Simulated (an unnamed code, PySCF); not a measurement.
Energy difference 2 R1 → P1 + P2, each structure at its B3LYP-D3(BJ)/def2-TZVP stationary point, reached from a drawn start (curvature not checked).
P1, Br4MoO (SMILES [O]=[Mo]([Br])([Br])([Br])[Br]) (charge 0, multiplicity 1):
```tsv
atom	x (Å)	y (Å)	z (Å)
Mo	0.1208	-0.0008	0.0000
Br	-0.4718	0.0087	2.3943
Br	-0.4743	-0.0031	-2.3936
O	1.7713	-0.0104	-0.0012
Br	-0.4587	2.3967	-0.0055
Br	-0.4872	-2.3912	0.0061
```
R1, Br3MoO (SMILES [O]=[Mo]([Br])([Br])[Br]) (charge 0, multiplicity 2):
```xyz
5

Mo     0.028     0.167     0.165
O      1.139     1.030     1.044
Br     1.363    -1.262    -1.253
Br    -1.256     1.469    -1.408
Br    -1.273    -1.405     1.453
```
P2, Br2MoO (SMILES [O]=[Mo]([Br])[Br]) (charge 0, multiplicity 3):
```xyz
4

Mo     0.195    -0.001    -0.003
O      1.852    -0.008    -0.033
Br    -1.015     2.107     0.012
Br    -1.033    -2.098     0.025
```

P less R. No zero-point or thermal terms; singlets are restricted closed shells; open shells are unrestricted; no spin–orbit coupling. The spin states of the d-block species are the ones drawn and need not be the lowest.

Correlated levels freeze the cores. In cc and def2 sets filled d and f shells under p-block atoms count as core. CBS(a, b) extrapolates the correlation energy as X⁻³ and adds the Hartree–Fock energy of set b.

Programs: unnamed code (Gaussian basis) for Hartree–Fock, density functionals and correlated methods; PySCF for the D3/D4 terms. All values are computed, each at the level named. Elements past Kr take the def2 small-core potentials, without spin–orbit coupling.

PBE/def2-TZVPP gives 124.8 kJ/mol for the reaction energy.

Q: How do the other levels lie against it? Give each less PBE: PBE-D3(BJ)/def2-TZVPP, r2SCAN/def2-TZVPP, PBE0/def2-TZVPP, wB97M-V/def2-TZVPP, B2PLYP/def2-TZVPP, MP2/CBS(def2-TZVPP, def2-QZVPP), MP2/CBS(def2-TZVPP, def2-QZVPP) + ΔCCSD(T)/def2-TZVPP.

A: PBE-D3(BJ)/def2-TZVPP -1.8; r2SCAN/def2-TZVPP 4.0; PBE0/def2-TZVPP 14.1; wB97M-V/def2-TZVPP 23.4; B2PLYP/def2-TZVPP 12.0; MP2/CBS(def2-TZVPP, def2-QZVPP) -1.7; MP2/CBS(def2-TZVPP, def2-QZVPP) + ΔCCSD(T)/def2-TZVPP 14.8 kJ/mol. 5 of 7 lie above PBE; the widest gap is to wB97M-V/def2-TZVPP.

Doubts at one or more of the structures used: a spin-contaminated determinant (MP2/CBS(def2-TZVPP, def2-QZVPP), MP2/CBS(def2-TZVPP, def2-QZVPP) + ΔCCSD(T)/def2-TZVPP).

The unnamed code is a first-principles code.
